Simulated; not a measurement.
The radium ion Ra8+, 80 electrons, occupied as [Hg].

Calculated with a radial shooting solver on a logarithmic mesh with Libxc functionals: scalar-relativistic Kohn-Sham, exchange-only LDA, spin-polarised, spherical densities, point nucleus.

Energy parts (hartree):
| part | energy |
|---|---|
| total | -24938.3468 |
| kinetic | 28856.8708 |
| electron-nucleus | -62487.7395 |
| Hartree | 9103.9445 |
| exchange | -411.4225 |

Orbitals (lengths in bohr, moments of r in powers of bohr; r(max) is where P^2 peaks; r(90%) holds 90 % of the orbital's charge):
orbital,occ.,eigenvalue (hartree),r(max),<r^2>,r(90%),<r^4>
1s,2,-3831.509,0.008778,0.0002961,0.0268,2.471e-07
2s,2,-707.0407,0.05165,0.004451,0.0954,0.00003458
2p,6,-596.2453,0.04365,0.003898,0.0922,0.00003026
3s,2,-177.9949,0.1459,0.02854,0.232,0.001227
3p,6,-146.8883,0.1476,0.03015,0.241,0.001422
3d,10,-118.0707,0.1204,0.02503,0.226,0.001093
4s,2,-46.26206,0.3259,0.1335,0.492,0.02554
4p,6,-36.08525,0.3465,0.1545,0.533,0.03494
4d,10,-25.23655,0.3503,0.1701,0.570,0.04484
4f,14,-13.50309,0.3075,0.1769,0.605,0.05726
5s,2,-12.35156,0.6872,0.5943,1.03,0.4973
5p,6,-9.28664,0.7634,0.7565,1.17,0.8202
5d,10,-5.92567,0.8765,1.079,1.42,1.747
6s,2,-4.41083,1.451,2.590,2.14,9.185

The highest occupied level is 6s at -120.02 eV. Summed over all electrons, <r^2> = 27.59 bohr^2, which gives a Langevin (diamagnetic) susceptibility term of -21.9 x 10^-6 cm^3/mol. The density falls to 0.001 e/bohr^3 at r = 2.75 bohr.

Run time: the run behind this took 0.3 s (wall time) on one thread (processor not recorded).
